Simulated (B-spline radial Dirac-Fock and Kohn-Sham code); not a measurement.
## Electron momentum distribution of Es⁷⁹⁺: Compton profiles

System: the Es⁷⁹⁺ ion in the configuration [Ar] 3d2.

The computed values come from a B-spline atomic structure program: the impulse approximation on relativistic Hartree-Fock (Dirac-Fock) wave functions, averaged over the configuration. pz is in atomic units of momentum; subshell profiles are per electron, for a selection of subshells; open shells are spread over both j values by their weights.

| pz | J total | J 1s1/2 | J 3p1/2 | J 3p3/2 | J 3d5/2 |
| --- | --- | --- | --- | --- | --- |
| 0 | 0.4603 | 0.00658 | 0.0284 | 0.0317 | 0.0211 |
| 1 | 0.4591 | 0.00658 | 0.0284 | 0.0317 | 0.0211 |
| 1.2 | 0.4585 | 0.00658 | 0.0284 | 0.0317 | 0.0211 |
| 1.4 | 0.4579 | 0.00658 | 0.0284 | 0.0317 | 0.0211 |
| 1.6 | 0.4571 | 0.00658 | 0.0284 | 0.0317 | 0.0211 |
| 1.8 | 0.4562 | 0.00658 | 0.0284 | 0.0317 | 0.0211 |
| 2 | 0.4553 | 0.00657 | 0.0284 | 0.0317 | 0.0211 |
| 2.5 | 0.4524 | 0.00657 | 0.0284 | 0.0317 | 0.0211 |
| 3 | 0.4489 | 0.00657 | 0.0283 | 0.0316 | 0.0211 |
| 4 | 0.4401 | 0.00656 | 0.0282 | 0.0314 | 0.0211 |
| 5 | 0.4287 | 0.00654 | 0.0279 | 0.0309 | 0.0211 |
| 7 | 0.3988 | 0.00651 | 0.0268 | 0.0291 | 0.0210 |
| 10 | 0.3411 | 0.00644 | 0.0234 | 0.0239 | 0.0204 |
| 15 | 0.2393 | 0.00626 | 0.0145 | 0.0125 | 0.0176 |
| 20 | 0.1645 | 0.00603 | 0.00676 | 0.00479 | 0.0127 |
| 30 | 0.09079 | 0.00544 | 0.00141 | 0.00167 | 0.00451 |
| 40 | 0.05478 | 0.00475 | 0.00116 | 0.00151 | 0.00130 |
| 60 | 0.02158 | 0.00338 | 0.000706 | 0.000544 | 0.000114 |
| 100 | 0.005652 | 0.00151 | 0.000125 | 4.75e-05 | 2.48e-06 |

J(0) = 0.4603. The 3p3/2 subshell gives the largest part, 28 %.

Mean momentum ⟨p⟩ by subshell (a.u.): 1s1/2 129, 2s1/2 46.2, 2p1/2 59.4, 2p3/2 45.5, 3s1/2 24.0, 3p1/2 28.3, 3p3/2 24.3, 3d3/2 28.9, 3d5/2 27.7.
